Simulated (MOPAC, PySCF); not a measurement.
1,12-(NH2)2-para-carborane, neutral singlet in the gas phase. 

Z-matrix (Å, degrees):
```
C
N 1 1.4158
H 2 1.0147 1 111.91
H 2 1.0147 3 109.46 1 124.53
B 1 1.6934 2 117.99 3 -34.87
H 5 1.1980 1 119.70 2 2.24
B 1 1.7038 2 117.44 3 -177.11
H 7 1.1965 1 119.58 2 -1.52
B 1 1.7134 2 119.61 3 110.50
H 9 1.1983 1 118.97 2 -1.56
B 1 1.7276 2 120.36 3 37.95
H 11 1.1977 1 118.98 2 0.59
B 1 1.7301 2 117.18 3 -106.27
H 13 1.1952 1 119.34 2 0.23
B 11 1.7485 12 126.32 1 140.42
H 15 1.1980 11 126.15 12 9.28
C 15 1.7227 16 119.07 11 -140.46
N 17 1.4157 15 120.14 16 0.93
H 18 1.0146 17 111.93 15 27.28
H 18 1.0146 19 109.44 17 124.61
B 17 1.6954 18 117.69 19 -45.45
H 21 1.1974 17 119.79 18 2.14
B 17 1.6985 18 117.64 19 172.38
H 23 1.1971 17 119.57 18 -1.77
B 17 1.7201 18 119.93 19 99.83
H 25 1.1980 17 118.90 18 -1.27
B 17 1.7322 18 117.18 19 -116.60
H 27 1.1951 17 119.27 18 -0.05
```
Charge 0, multiplicity 1.

All levels are single points at this geometry (PBE0-D3(BJ)/def2-SVP); Pople sets use spherical d functions. Orbital energies aren't observables, and empty levels follow the basis.

```
level                               HOMO (eV)  LUMO (eV)  gap (eV)  dipole (D)  vertical IE, Delta-SCF (eV)
----------------------------------  ---------  ---------  --------  ----------  ---------------------------
CAM-B3LYP-D3(BJ)/def2-SVP in PySCF      -8.84       1.17     10.01        1.47                         9.56
PBE-D3(BJ)/def2-SVP in PySCF            -6.06      -0.77      5.29        1.39                            –
PBE0-D3(BJ)/def2-SVP in PySCF           -7.50       0.06      7.57        1.45                         9.19
B3LYP/6-31G* in PySCF                   -7.09       0.14      7.22        1.53                         8.97
PBE/6-31G* in PySCF                     -5.92      -0.57      5.35        1.49                            –
HF/6-31G* in PySCF                     -10.73       3.78     14.52        1.65                         9.65
AM1 in MOPAC                            -9.89      -0.08      9.81        1.48                            –
PM3 in MOPAC                           -10.06      -1.08      8.98        1.44                            –
PM6 in MOPAC                           -10.02      -1.53      8.49        1.63                            –
PM7 in MOPAC                           -10.50      -2.85      7.65        1.84                            –
```
